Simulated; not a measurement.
Reactions of CH₈BNSSi, SMILES `N[SiH2]CBS`.

Isolated molecules relaxed with PBE0-D4/def2-TZVP; ΔE leaves out vibrations. CCSD(T)/CBS is the MP2 limit (def2-TZVPP, def2-QZVPP) plus CCSD(T) − MP2 in def2-TZVPP, frozen cores. This one scheme is used for every species. DFT in def2-TZVPP. For Ge outer-core shells are correlated without core-valence functions, which leaves a few kJ/mol of doubt a bond. Scalar relativity is left out up to krypton. One conformer a species, not always the lowest.

```
                                                                 reaction  PBE0-D4 (eV)  MP2/CBS(def2) (eV)  CCSD(T)/CBS(def2) (eV)
              `N[SiH2]CBS` + `N[SiH](N)Cl` → `N[SiH2]N[SiH](N)Cl` + `CBS`         -0.56               -0.59                   -0.60
                 `N[SiH2]CBS` + `[AlH2][SH]` → `N[SiH2][S][AlH2]` + `CBS`         -0.60               -0.62                   -0.59
                  `N[SiH2]CBS` + `P[SiH2]Cl` → `PBS` + `N[SiH2]C[SiH2]Cl`          0.14                0.10                    0.10
    `N[SiH2]CBS` + `N[SiH](F)C[SiH3]` → `N[SiH2]C[SiH](N)F` + `[SiH3]CBS`         -0.04               -0.03                   -0.03
                          `N[SiH2]CBS` + `SBCl` → `[SiH3]CBS` + `NB(S)Cl`         -0.57               -0.51                   -0.52
                                 `N[SiH2]CBS` + HCl → `SBCl` + `C[SiH2]N`         -0.59               -0.62                   -0.60
`N[SiH2]CBS` + `[NH2][GeH2][SiH2]O` → `N[SiH2][GeH2][NH2]` + `O[SiH2]CBS`          0.12                0.12                    0.10
        `N[SiH2]CBS` + `CO[SiH2][SiH3]` → `CO[SiH2][SiH2]N` + `[SiH3]CBS`          0.19                0.20                    0.19
                               `N[SiH2]CBS` + CH₃OH → `COBS` + `C[SiH2]N`         -1.01               -1.03                   -1.05
```

Largest T1 diagnostic: 0.016, for `PBS`.

Wall-clock times of runs on species here (2 to 15 atoms): PBE0-D4/def2-TZVPP single point (23 runs), 0.2 to 6 s each on 2 to 4 threads, plus one NVIDIA H100 GPU for 2 of the runs; PBE0-D4/def2-TZVP vibrational analysis (14 runs), 1.5 s to 3.6 min each on 2 to 4 threads. They ran on various AMD EPYC, Arm Neoverse and Intel Xeon processors (where recorded). Some hosts and some GPUs were shared, and the program was a development build.
